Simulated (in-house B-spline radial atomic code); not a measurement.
**Binding energies in the neptunium ion Np⁸⁺**

NIST's tabulated ground configuration is [Xe] 4f14 5d10 5f1 6s2 6p4; each binding energy is the energy of the ion with one electron taken from that subshell, relaxed, less that of the parent. Method: Dirac-Hartree-Fock, average of configuration, Fermi nucleus of rms radius 5.74355 fm. Calculated with a B-spline radial code for spherical atoms. Energies include first-order Breit, QED and recoil terms.

```json
{"subshell": "1s", "X-ray name": "K", "binding energy (eV)": "118786", "-ε (eV)": "119652.6", "relaxation (eV)": "101.7"}
{"subshell": "2s", "X-ray name": "L1", "binding energy (eV)": "22556", "-ε (eV)": "22721.8", "relaxation (eV)": "59.3"}
{"subshell": "3s", "X-ray name": "M1", "binding energy (eV)": "5872.2", "-ε (eV)": "5926.8", "relaxation (eV)": "31.9"}
{"subshell": "3d3/2", "X-ray name": "M4", "binding energy (eV)": "3976", "-ε (eV)": "4018.1", "relaxation (eV)": "33.8"}
{"subshell": "3d5/2", "X-ray name": "M5", "binding energy (eV)": "3790.9", "-ε (eV)": "3829.3", "relaxation (eV)": "32.7"}
{"subshell": "4s", "X-ray name": "N1", "binding energy (eV)": "1631.4", "-ε (eV)": "1649.9", "relaxation (eV)": "13.0"}
{"subshell": "4d3/2", "X-ray name": "N4", "binding energy (eV)": "942.8", "-ε (eV)": "955.8", "relaxation (eV)": "11.7"}
{"subshell": "4d5/2", "X-ray name": "N5", "binding energy (eV)": "897.7", "-ε (eV)": "909.5", "relaxation (eV)": "11.2"}
{"subshell": "5s", "X-ray name": "O1", "binding energy (eV)": "463.6", "-ε (eV)": "468.7", "relaxation (eV)": "3.8"}
{"subshell": "5d3/2", "X-ray name": "O4", "binding energy (eV)": "228.9", "-ε (eV)": "231.6", "relaxation (eV)": "2.5"}
{"subshell": "5d5/2", "X-ray name": "O5", "binding energy (eV)": "219.9", "-ε (eV)": "222.2", "relaxation (eV)": "2.4"}
{"subshell": "6s", "X-ray name": "P1", "binding energy (eV)": "155.1", "-ε (eV)": "156.0", "relaxation (eV)": "0.6"}
{"subshell": "6p", "X-ray name": "-", "binding energy (eV)": "122.5", "-ε (eV)": "123.0", "relaxation (eV)": "0.4"}
{"subshell": "5f", "X-ray name": "-", "binding energy (eV)": "111.7", "-ε (eV)": "112.8", "relaxation (eV)": "1.2"}
```

Relaxation = -ε minus the binding energy without Breit, QED and recoil terms.

(1) What does it cost to remove both a 3s and a 6p electron?

(2) What does it cost to remove both a 3d5/2 and a 5d3/2 electron?

(3) What does it cost to remove two 1s electrons?

Results:

(1) 6013 eV, which is 18.35 eV more than the two single binding energies together.

(2) 4048.9 eV, which is 29.05 eV more than the two single binding energies together.

(3) 239650 eV, which is 2075 eV more than the two single binding energies together.

Timing: 38 timed runs behind this took 0.94 to 1.4 s of wall time each (median 1.1 s), on one thread (processor not recorded).
